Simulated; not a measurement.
Two isomers of C2H6ClNOSi: A = `C=C[Si](N)(O)Cl`, B = `N=C(O)C[SiH2]Cl`.

Gas-phase electronic energies from the program, PBE0-D4/def2-TZVP geometries. CBS: MP2 limit from def2 TZ/QZ plus the TZ coupled-cluster correction, frozen cores. DFT in def2-TZVPP. B3LYP here is the variant with VWN-RPA as its local correlation; programs differ in this. Each species was taken in one conformer, which may not be the lowest.

Task: Which isomer does CCSD(T)/CBS put lower? Give the gap. (An estimate is asked.)

Result: Computed: A, by 218.1 kJ/mol.

Task: Give E(B) − E(A) in kJ/mol with B3LYP, HF/def2-TZVPP, CCSD/def2-TZVPP, r2SCAN-D4, PBE0-D4, B2PLYP, B3LYP-D4. (Estimate.)

Result: the program gave: B3LYP 200.6, HF/def2-TZVPP 212.9, CCSD/def2-TZVPP 211.9, r2SCAN-D4 199.4, PBE0-D4 192.3, B2PLYP 207.8, B3LYP-D4 205.6. None reverses the order clearly.

Largest T1 diagnostic: 0.012.

The D4 term adds +5.0 kJ/mol with B3LYP and +2.6 kJ/mol with PBE0; it sums over pairs of atoms, weighted by their polarisabilities, and B3LYP, whose exchange is more repulsive, gets the larger term. From PBE to PBE0 (25 % exact exchange), in def2-TZVPP and without D4, E(B) − E(A) moves by +10.6 kJ/mol.

Wall times of runs on species here (12 atoms): PBE0-D4/def2-TZVPP single point (2 runs), 1.6 to 2.6 s each; PBE0-D4/def2-TZVP relaxation (2 runs), 20 to 30 s each. They ran on one NVIDIA H100 GPU, with 2 threads of AMD EPYC 7R13. The hosts and some GPUs were shared, and the program was a development build.
